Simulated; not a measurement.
Reaction (formal exchange of groups at the Si–O bond): `N[Si](O)(O)F` + `FC(F)C(F)(F)C(F)F` → `N[Si](O)(F)F` + `OC(F)(C(F)F)C(F)F`

Program: an electronic-structure code. Geometries: PBE0-D4/def2-TZVP. ΔE: electronic, gas phase. CCSD(T)/CBS adds triple-zeta CCSD(T) − MP2 to the extrapolated MP2 energy (def2 sets, frozen cores). Each species was taken in one conformer, which may not be the lowest.

```csv
species,CCSD(T)/CBS(def2) energy (Eh)
`N[Si](O)(O)F`,-596.55827
`FC(F)C(F)(F)C(F)F`,-714.09146
`N[Si](O)(F)F`,-620.58997
`OC(F)(C(F)F)C(F)F`,-690.08327
```

Question: Work out ΔE.

Answer: ΔE = (-620.58997) + (-690.08327) − (-596.55827) − (-714.09146) = -0.02351 Eh = -14.8 kcal/mol.

Question: What do rigid-rotor, harmonic-oscillator terms from PBE0-D4/def2-TZVP frequencies (298.15 K, 1 bar) make of the CCSD(T)/CBS value? (Estimate.)

Answer: the program gave: ΔZPE = +0.6 kcal/mol, ΔH = -14.3 kcal/mol, ΔS = 1 J/(mol·K), ΔG = -14.4 kcal/mol.

Largest T1 diagnostic among the species: 0.012.

Leaving LDA and LC-ωPBE aside and taking each functional with its dispersion term where it has one, the values, not all of them listed here, spread over 0.8 kcal/mol, from PBE-QIDH to revPBE-D4. LDA lies −0.8 kcal/mol from PBE without D4. At CCSD(T), def2-SVP lies −1.2 kcal/mol from the extrapolated value and def2-TZVPP +0.2 kcal/mol.

Wall times of runs on species here: PBE0-D4/def2-TZVP vibrational analysis (4 runs), 61 s to 1.9 min each. They ran on 2 to 5 threads of AMD EPYC 7R13 or Intel Xeon 6975P-C (where recorded), plus one NVIDIA H100 GPU for 2 of the runs. Some shared hosts and GPUs; development build.
